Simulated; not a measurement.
Reactions of `CCCCCO`.

Isolated molecules relaxed with PBE0-D4/def2-TZVP; ΔE leaves out vibrations. CBS: MP2 limit from def2 TZ/QZ plus the TZ coupled-cluster correction, frozen cores. This one scheme is used for every species. DFT in def2-TZVPP. B3LYP here is the variant with VWN-RPA as its local correlation; programs differ in this. For As, Br outer-core shells are correlated without core-valence functions, which leaves a few kJ/mol of doubt a bond. Scalar relativity is left out up to krypton. One conformer a species, not always the lowest.

| reaction | CCSD(T)/CBS(def2) (eV) |
| --- | --- |
| `CCCCCO` + `CBO` → `CBOCO` + `CCCC` | 0.18 |
| `CCCCCO` + HCl → `CCCl` + `CCCO` | ? |
| `CCCCCO` + `CCCCO` → `CCCCC(CC)CO` + CH₃OH | 0.11 |
| `CCCCCO` + CH₃SH → `CSCO` + `CCCC` | ? |
| `CCCCCO` + `COB(O)Br` → `COB(Br)OC` + `CCCCO` | 0.53 |
| `CCCCCO` + H₂O → `OCCCO` + `CC` | 0.52 |
| `CCCCCO` + `N[SiH3]` → `OCCN[SiH3]` + `CCC` | 0.28 |
| `CCCCCO` + `CC(C)C` → `CCCCCC(C)(C)C` + H₂O | -0.57 |
| `CCCCCO` + `N[SiH2]F` → `CN[SiH2]F` + `CCCCO` | ? |
| `CCCCCO` + `[SiH3][AsH2]` → `CC[AsH][SiH3]` + `CCCO` | -0.09 |

(1) Fill in the missing values. (An estimate is asked.)

Largest T1 diagnostic: 0.012, for `CBOCO`.

Answers

(1) The calculation gave: `CCCCCO` + HCl → `CCCl` + `CCCO`: +0.16 eV; `CCCCCO` + CH₃SH → `CSCO` + `CCCC`: -0.08 eV; `CCCCCO` + `N[SiH2]F` → `CN[SiH2]F` + `CCCCO`: +0.40 eV.

Wall-clock times of runs on species here: PBE0-D4/def2-TZVP vibrational analysis (23 runs), 0.8 s to 3.7 min each. They ran on 2 to 4 threads of various AMD EPYC, Arm Neoverse and Intel Xeon processors (where recorded), plus one NVIDIA H100 GPU for one of the runs. Some shared hosts and GPUs; development build.
